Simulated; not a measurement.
Values are calculated unless marked as measured or tabulated.
Charge is removed step by step from the 6p3/2 level of neutral thorium, starting from [Hg] 6p(1/2: 2, 3/2: 4) 6d2 7s2. Code: a radial shooting solver on a logarithmic mesh with Libxc functionals. Model: Dirac Kohn-Sham, PBE, spin-unpolarised, spherical densities, finite nucleus; open shells fill j = l - 1/2 first; Fermi nuclear charge, rms radius 5.7848 fm.

| removed (e) | E - E(0) (eV) | eigenvalue (eV) | E minus straight line (eV) |
|---|---|---|---|
| 0 | 0.000 | -21.098 | 0.000 |
| 0.1 | 2.150 | -21.898 | -0.383 |
| 0.2 | 4.380 | -22.716 | -0.684 |
| 0.3 | 6.693 | -23.551 | -0.903 |
| 0.4 | 9.091 | -24.401 | -1.038 |
| 0.5 | 11.574 | -25.266 | -1.087 |
| 0.6 | 14.144 | -26.144 | -1.049 |
| 0.7 | 16.803 | -27.035 | -0.923 |
| 0.8 | 19.552 | -27.938 | -0.706 |
| 0.9 | 22.391 | -28.852 | -0.399 |
| 1 | 25.322 | -29.777 | 0.000 |

Removing the whole electron costs 25.322 eV by Delta-SCF, against 21.098 eV from minus the eigenvalue at the starting occupation. Slater's transition state (half an electron removed) gives 25.266 eV. Integrating minus the eigenvalue over the occupation (Janak's theorem) gives 25.322 eV. The mean slope of the eigenvalue, de/dn, is 8.68 eV per electron.

Cost: 11 timed runs behind this took 0.24 to 0.4 s of wall time each (median 0.33 s), on one thread (processor not recorded).
